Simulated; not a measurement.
Two isomers of C3H9BO: A = `BOC(C)C`, B = `BCCCO`.

Computed with an electronic-structure code on PBE0-D4/def2-TZVP structures; ΔE is electronic, products minus reactants. CCSD(T)/CBS is the MP2 limit (def2-TZVPP, def2-QZVPP) plus CCSD(T) − MP2 in def2-TZVPP, frozen cores. DFT in def2-TZVPP. B3LYP here is the variant with VWN-RPA as its local correlation; programs differ in this. Each species was taken in one conformer, which may not be the lowest.

**Question.** Which isomer does CCSD(T)/CBS put lower? Give the gap. (Estimate.)

**Answer.** The calculation gave: A, by 169.8 kJ/mol.

**Question.** Give E(B) − E(A) in kJ/mol with LDA (SPW92), B2PLYP, CCSD/def2-TZVPP, PBE-D4, BLYP-D4, B3LYP-D4, MP2/def2-TZVPP. (Estimate.)

**Answer.** Computed: LDA (SPW92) 172.8, B2PLYP 174.6, CCSD/def2-TZVPP 170.1, PBE-D4 166.9, BLYP-D4 175.7, B3LYP-D4 174.0, MP2/def2-TZVPP 173.4. None reverses the order clearly.

**Question.** Does the order hold for the free energy at 298.15 K (harmonic terms from PBE0-D4)? (An estimate is asked.)

**Answer.** Computed: Yes: G(B) − G(A) = +164.2 kJ/mol, for one conformer each. Modes under 60 cm⁻¹, often nearly free rotors, make the harmonic entropy too high.

Largest T1 diagnostic: 0.012.

At CCSD(T), def2-SVP lies +19.4 kJ/mol from the extrapolated value and def2-TZVPP +2.1 kJ/mol. Leaving LDA and LC-ωPBE aside and taking each functional with its dispersion term where it has one, the values, not all of them listed here, spread over 11.2 kJ/mol, from PBE0-D4 to CAM-B3LYP-D4. LDA lies +6.6 kJ/mol from PBE without D4.

Wall times of runs on species here (14 atoms): LC-wPBE/def2-TZVPP single point, 1.5 s; PBE0-D4/def2-TZVPP single point (2 runs), 1.6 to 2.9 s each; MP2/def2-QZVPP single point (2 runs), 17 to 31 s each; CCSD(T)/def2-TZVPP single point (2 runs), 72 s to 3.6 min each. They ran on 4 threads of Intel Xeon 6975P-C (where recorded). Some hosts were shared with other jobs. The program was a development build.
